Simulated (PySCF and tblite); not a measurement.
Results of a calculation; reference values are marked as such.
Stationary points of C₅H₇FSi at PBE0-D3(BJ)/def2-SVP, in Å:

Structure A

```
 1 F    -0.084   -2.153   -1.188
 2 C     0.006   -1.010   -0.526
 3 C     0.869    0.072   -0.980
 4 C     0.760    1.111   -0.113
 5 Si    1.657    2.738   -0.237
 6 C    -0.215    0.708    0.965
 7 C    -0.643   -0.676    0.606
 8 H     1.488    0.019   -1.877
 9 H    -1.070    1.409    1.010
10 H     2.502    2.979    0.974
11 H     0.692    3.877   -0.343
12 H     2.529    2.719   -1.450
13 H     0.257    0.751    1.965
14 H    -1.348   -1.293    1.161
```

Structure B

```
 1 F     0.700   -2.154   -0.680
 2 C     0.353   -0.914   -0.369
 3 C     0.461    0.175   -1.170
 4 C     0.018    1.345   -0.368
 5 Si    1.581    2.379    0.018
 6 C    -0.436    0.767    0.924
 7 C    -0.193   -0.569    0.924
 8 H     0.836    0.202   -2.191
 9 H    -0.702    2.022   -0.859
10 H     2.572    1.505    0.706
11 H     1.222    3.540    0.890
12 H     2.154    2.911   -1.256
13 H    -0.857    1.352    1.742
14 H    -0.360   -1.278    1.735
```

Structure C

```
 1 F    -0.539   -3.043   -1.009
 2 C    -0.422   -1.853   -0.438
 3 C     0.286   -0.787   -0.989
 4 C     0.132    0.323   -0.122
 5 Si    1.139    1.896   -0.117
 6 C    -0.748   -0.144    0.984
 7 C    -1.065   -1.492    0.748
 8 H     0.817   -0.795   -1.940
 9 H    -1.148    0.605   -0.016
10 H     2.417    1.704    0.632
11 H     0.348    2.972    0.556
12 H     1.450    2.301   -1.519
13 H    -0.948    0.436    1.886
14 H    -1.720   -2.125    1.344
```

Level: PBE0/pcSseg-1 + D3(BJ), IEF-PCM dimethylsulfoxide on PBE0-D3(BJ)/def2-SVP stationary points, with GFN2-xTB thermal terms.

Q: Which structure is a saddle point, and along which motion?

A: C: one imaginary mode (1115i cm⁻¹ at GFN2-xTB, mostly on H9, C6, C4), along the shift of hydrogen on C4 from C4 to C6.

Q: Give their symmetry and energies above the lowest.

A: A Cs, 1.8 kcal/mol; B C1, 0.0 kcal/mol; C C1, 26.7 kcal/mol.

Tunnelling of the moving H, left out here, will speed the real process.

The calculation behind this (14 atoms in its input) needed 4.2 min of wall time on one thread of Arm Neoverse V1, with a peak memory of 0.86 GiB. The host was shared, so the time is rough.
